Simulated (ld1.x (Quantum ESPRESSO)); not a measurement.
**Pm: excitation energies, all-electron against RRKJ**

promethium (Pm), norm-conserving RRKJ (Kleinman–Bylander form), made with ld1.x (Quantum ESPRESSO) 7.5 (PBEsol, fully relativistic). Core [Kr] 4d10, reference 4f5 5s2 5p6 5d0 6s2 6p0. Waves: 5s (bound): rc 2.25 bohr; 5p (bound): rc 2.00 bohr; 5d (bound, empty): rc 2.40 bohr; 4f (bound): rc 1.42 bohr. Local part: all-electron potential smoothed inside 1.65 bohr (lloc = -2). Core correction: a·sin(br)/r model core, default radius (core density twice the valence density). rho0 = 0.005.

Open shells are filled in proportion to 2j + 1 (rel_dist='average').

Occupied shells without a wave of their own: 6s. They enter only through the test configuration that unscreens the potential, and ld1.x also counts them in the model core charge.

Energies are relative to the spin-unpolarised reference configuration 4f5 5s2 5p6 5d0 6s2 6p0; without spin polarisation the order of configurations can differ from experiment.

ld1.x takes every shell without a wave as core, so the model core holds the 6s electrons as well and exchange and correlation see them twice. This cancels in the reference configuration, but the file is broken for other ones, and its errors say nothing about a proper core correction.

```csv
valence configuration,charge,ΔE all-electron (eV),error AE − PS (meV)
4f5 5s2 5p6 5d0 6s1 6p0,+1,5.892,-228
4f5 5s2 5p6 5d0 6s0 6p0,+2,16.733,-936
4f4 5s2 5p6 5d0 6s0 6p0,+3,39.907,-1243
4f5 5s2 5p6 5d0 6s0 6p1,+1,8.930,-308
4f5 5s2 5p6 5d0.5 6s1.5 6p0,0,0.903,-33
4f5 5s2 5p6 5d0 6s1.5 6p0,+0.5,2.352,-67
4f4 5s2 5p6 5d0 6s2 6p0,+1,8.720,+36
```

Levels in the configuration 4f4 5s2 5p6 5d0 6s0 6p0:

| level | all-electron (eV) | pseudo (eV) |
| --- | --- | --- |
| 4f j=5/2 | -31.975 | -32.199 |
| 4f j=7/2 | -31.445 | -31.671 |
| 5s j=1/2 | -69.238 | -69.597 |
| 5p j=1/2 | -51.613 | -51.882 |
| 5p j=3/2 | -47.939 | -48.162 |

These tests converged, but a pseudo level misses the all-electron one widely, so the file describes the atom poorly there or has found another state: 4f5 5s2 5p6 5d0 6s0 6p0: empty 6p by 4.3 eV.

A Bessel basis up to 400 Ry misses an occupied level by 0.04 Ry, so cutoffs and ghosts were not judged.

Time and hardware: the calculation behind this needed 3 s of wall time on one thread (processor not recorded).
